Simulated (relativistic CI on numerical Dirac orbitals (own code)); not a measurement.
## Electric-dipole lines of Ra⁴³⁺

These numbers are calculated, not measured: Dirac-Coulomb-Breit CI, orbitals from a KLI potential per configuration, a model potential for QED, unscaled Slater integrals (own radial code, finite nucleus).

Configuration list (outside the closed core [Ar] 3d10): 4s²4p⁶4d⁹, 4s²4p⁶4d⁸4f, 4s²4p⁵4d¹⁰, 4s4p⁶4d¹⁰, 4s²4p⁵4d⁹4f, 4s4p⁶4d⁹4f, 4s²4p⁶4d⁸5s, 4s²4p⁶4d⁷4f5s, 4s²4p⁶4d⁸5p, 4s²4p⁵4d⁹5s, 4s²4p⁶4d⁸5f, 4s²4p⁶4d⁷5s5p, 4p⁶4d¹⁰4f, 4s²4p⁵4d⁹5d, 4s4p⁶4d⁹5s, 4s²4p⁶4d⁸6p, 4p⁶4d¹⁰5p, 4p⁶4d⁹4f², 4p⁶4d⁸4f³, 4p⁵4d¹⁰4f², 4p⁵4d⁹4f³, 4p⁶4d⁸4f²5s, 4p⁶4d¹⁰5s, 4p⁵4d¹⁰4f5s, 4p⁶4d⁹5s², 4p⁶4d⁸4f5s², 4p⁵4d¹⁰5s², 4p⁵4d⁹4f5s². Double excitations out of closed p, d and f shells are left out; levels of such configurations are missing from the list, as are those of other unlisted configurations, and high levels can miss mixing partners. These lack a partner that the ground configuration has and come out too high: 4s²4p⁶4d⁸5p, 4s²4p⁵4d⁹5s, 4s²4p⁶4d⁸5f, 4s²4p⁵4d⁹5d, 4s²4p⁶4d⁸6p.

```tsv
λ vac (Å)	Lower	Upper	A (s⁻¹)	E lower (Ry)	E upper (Ry)
13.142	4s²4p⁶4d⁹ ²D5/2 [1]	4s²4p⁵4d⁹5s ²F°7/2 [306]	3.74e+12	0.0000	69.3389
14.867	4s²4p⁶4d⁹ ²D5/2 [1]	4s²4p⁶4d⁸5p ²P°3/2 [234]	4.75e+12	0.0000	61.2948
14.879	4s²4p⁶4d⁹ ²D3/2 [2]	4s²4p⁶4d⁸5p ²F°5/2 [250]	4.09e+12	3.1792	64.4248
14.914	4s²4p⁶4d⁹ ²D5/2 [1]	4s²4p⁶4d⁸5p ²D°5/2 [229]	3.12e+12	0.0000	61.1011
14.957	4s²4p⁶4d⁹ ²D5/2 [1]	4s²4p⁶4d⁸5p ²D°5/2 [226]	3.10e+12	0.0000	60.9250
14.967	4s²4p⁶4d⁹ ²D5/2 [1]	4s²4p⁶4d⁸5p ²F°7/2 [224]	2.30e+12	0.0000	60.8835
15.639	4s²4p⁶4d⁹ ²D5/2 [1]	4s²4p⁶4d⁸5p ²F°7/2 [210]	3.78e+12	0.0000	58.2674
15.715	4s²4p⁶4d⁹ ²D3/2 [2]	4s²4p⁶4d⁸5p ²D°3/2 [230]	5.58e+12	3.1792	61.1651
26.478	4s²4p⁶4d⁹ ²D3/2 [2]	4s²4p⁵4d¹⁰ ²P°1/2 [85]	1.13e+13	3.1792	37.5946
26.885	4s²4p⁶4d⁸4f ²K°15/2 [50]	4s²4p⁵4d⁹4f ²I13/2 [196]	5.02e+12	23.5788	57.4739
26.914	4s²4p⁶4d⁸4f ²K°13/2 [37]	4s²4p⁵4d⁹4f ²I11/2 [184]	5.00e+12	22.7414	56.5995
27.012	4s²4p⁶4d⁸4f ²I°13/2 [62]	4s²4p⁵4d⁹4f ²H11/2 [207]	4.38e+12	24.3638	58.0993
29.861	4s²4p⁵4d¹⁰ ²P°3/2 [10]	4s4p⁶4d¹⁰ ²S1/2 [164]	5.73e+12	19.6925	50.2092
32.020	4s²4p⁶4d⁸4f ⁴P°3/2 [4]	4s²4p⁵4d⁹4f ²D5/2 [159]	1.60e+12	19.0665	47.5261
32.061	4s²4p⁶4d⁸4f ⁴P°3/2 [4]	4s²4p⁵4d⁹4f ²P3/2 [158]	1.35e+12	19.0665	47.4895
32.740	4s²4p⁵4d¹⁰ ²P°3/2 [10]	4s²4p⁵4d⁹4f ²D5/2 [159]	4.24e+12	19.6925	47.5261
32.783	4s²4p⁵4d¹⁰ ²P°3/2 [10]	4s²4p⁵4d⁹4f ²P3/2 [158]	3.77e+12	19.6925	47.4895
34.463	4s²4p⁶4d⁹ ²D5/2 [1]	4s²4p⁶4d⁸4f ²P°3/2 [74]	8.39e+12	0.0000	26.4416
34.587	4s²4p⁶4d⁹ ²D5/2 [1]	4s²4p⁶4d⁸4f ²F°7/2 [73]	7.44e+12	0.0000	26.3473
34.689	4s²4p⁶4d⁹ ²D3/2 [2]	4s²4p⁶4d⁸4f ²F°5/2 [84]	7.63e+12	3.1792	29.4486
34.696	4s²4p⁶4d⁹ ²D5/2 [1]	4s²4p⁶4d⁸4f ²D°5/2 [72]	7.43e+12	0.0000	26.2641
35.165	4s²4p⁶4d⁹ ²D3/2 [2]	4s²4p⁶4d⁸4f ²D°3/2 [83]	7.00e+12	3.1792	29.0930
38.414	4s²4p⁶4d⁹ ²D3/2 [2]	4s²4p⁶4d⁸4f ²P°1/2 [78]	2.05e+12	3.1792	26.9018
41.637	4s²4p⁶4d⁸4f ⁴P°3/2 [4]	4s²4p⁵4d⁹4f ⁴P1/2 [104]	1.59e+12	19.0665	40.9525
41.848	4s²4p⁶4d⁸4f ²H°11/2 [20]	4s²4p⁵4d⁹4f ²G9/2 [122]	1.07e+12	20.5702	42.3456
41.973	4s²4p⁶4d⁸4f ⁴I°15/2 [14]	4s²4p⁵4d⁹4f ⁴H13/2 [117]	2.05e+12	20.1307	41.8413
41.977	4s²4p⁶4d⁸4f ⁴F°5/2 [3]	4s²4p⁵4d⁹4f ⁴D3/2 [100]	8.66e+11	19.0481	40.7567
42.060	4s²4p⁶4d⁸4f ²I°13/2 [6]	4s²4p⁵4d⁹4f ⁴H11/2 [107]	1.96e+12	19.4571	41.1228
42.146	4s²4p⁶4d⁸4f ⁴H°13/2 [18]	4s²4p⁵4d⁹4f ⁴G11/2 [118]	1.54e+12	20.3330	41.9546
42.181	4s²4p⁶4d⁸4f ²H°9/2 [13]	4s²4p⁵4d⁹4f ²G7/2 [116]	1.15e+12	20.0894	41.6930
42.250	4s²4p⁶4d⁸4f ⁴G°11/2 [23]	4s²4p⁵4d⁹4f ²G9/2 [126]	1.13e+12	21.1279	42.6963
42.319	4s²4p⁶4d⁸4f ⁴F°7/2 [5]	4s²4p⁵4d⁹4f ⁴F5/2 [99]	8.83e+11	19.2049	40.7381
42.327	4s²4p⁶4d⁸4f ⁴H°11/2 [9]	4s²4p⁵4d⁹4f ²G9/2 [109]	1.32e+12	19.6571	41.1863
42.358	4s²4p⁶4d⁸4f ⁴G°9/2 [8]	4s²4p⁵4d⁹4f ²F7/2 [105]	8.36e+11	19.5173	41.0310
42.700	4s²4p⁶4d⁸4f ⁴G°9/2 [8]	4s²4p⁵4d⁹4f ²F7/2 [101]	6.60e+11	19.5173	40.8586
43.009	4s²4p⁶4d⁸4f ⁴I°13/2 [44]	4s²4p⁵4d⁹4f ⁴H11/2 [143]	1.19e+12	23.3282	44.5158
43.085	4s²4p⁶4d⁸4f ⁴I°11/2 [33]	4s²4p⁵4d⁹4f ⁴H9/2 [133]	1.07e+12	22.5222	43.6725
43.348	4s²4p⁶4d⁸4f ²K°13/2 [37]	4s²4p⁵4d⁹4f ²I11/2 [134]	1.21e+12	22.7414	43.7636
43.375	4s²4p⁶4d⁸4f ²K°15/2 [50]	4s²4p⁵4d⁹4f ²I13/2 [145]	1.18e+12	23.5788	44.5876
44.538	4s²4p⁶4d⁸4f ⁴F°7/2 [5]	4s²4p⁵4d⁹4f ⁴F7/2 [89]	3.82e+11	19.2049	39.6655
44.614	4s²4p⁶4d⁸4f ⁴G°9/2 [8]	4s²4p⁵4d⁹4f ⁴G9/2 [90]	5.10e+11	19.5173	39.9430
44.695	4s²4p⁶4d⁸4f ⁴H°11/2 [9]	4s²4p⁵4d⁹4f ⁴H11/2 [93]	4.54e+11	19.6571	40.0459
44.869	4s²4p⁶4d⁸4f ²H°9/2 [13]	4s²4p⁵4d⁹4f ²H9/2 [97]	7.17e+11	20.0894	40.3990
45.375	4s²4p⁶4d⁸4f ²I°13/2 [6]	4s²4p⁵4d⁹4f ²I13/2 [88]	4.77e+11	19.4571	39.5402
45.812	4s²4p⁶4d⁸4f ⁴I°15/2 [14]	4s²4p⁵4d⁹4f ⁴I15/2 [92]	4.62e+11	20.1307	40.0222
```

Terms are leading LS components. Brackets give the number of a level in order of energy, since labels repeat. The list gives strong lines, with weight on those to low levels, without lines whose two gauges differ by over a factor of 2.5, among the lowest 400 of 6322 levels, so that lines to higher ones, which can be the strongest, are missing. Levels whose partners in the same complex of configurations lie outside the list can be far off, and so can their lines. Rates are taken at the computed energies, electric ones in the length gauge.

At this charge energies of transitions that change n are usually good to better than 1 %, and those within a shell (Δn = 0) to a few per cent.

LS names give the leading component of a level, which can be under half, so a name can repeat, a term be missing and a line seem to break the LS rules.

The run behind this took 8.3 s of wall time on one thread of Intel Xeon Platinum 8488C (Sapphire Rapids). The host was shared with other jobs.
